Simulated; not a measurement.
`OC/C=C/[SiH3]` → `OC1([SiH3])CC1`  (isomerisation)

Gas-phase electronic energies from the program, PBE0-D4/def2-TZVP geometries. CCSD(T)/CBS is the MP2 limit (def2-TZVPP, def2-QZVPP) plus CCSD(T) − MP2 in def2-TZVPP, frozen cores. Each species was taken in one conformer, which may not be the lowest.

| species | CCSD(T)/CBS(def2) energy (Eh) |
| --- | --- |
| `OC/C=C/[SiH3]` | -483.18822 |
| `OC1([SiH3])CC1` | -483.17537 |

Question: Work out ΔE.

Answer: ΔE = (-483.17537) − (-483.18822) = 0.01285 Eh = +33.7 kJ/mol.

Largest T1 diagnostic among the species: 0.011.

The D4 term adds −4.1 kJ/mol with B3LYP and −2.0 kJ/mol with PBE0; it sums over pairs of atoms, weighted by their polarisabilities, and B3LYP, whose exchange is more repulsive, gets the larger term. From PBE to PBE0 (25 % exact exchange), in def2-TZVPP and without D4, ΔE moves by −4.8 kJ/mol. In def2-TZVPP, CCSD(T) changes the Hartree–Fock value by −19.2 kJ/mol (the triples alone add −0.2 kJ/mol) and MP2 changes it by −30.2 kJ/mol.

B3LYP here is the variant with VWN-RPA as its local correlation; programs differ in this.

Wall times of runs on species here (13 atoms): PBE0-D4/def2-TZVPP single point (2 runs), 2.2 to 3.1 s each; PBE0-D4/def2-TZVP vibrational analysis, 3.1 min. They ran on 4 threads of Arm Neoverse V1 or Intel Xeon Platinum 8488C. The hosts were shared, and the program was a development build.
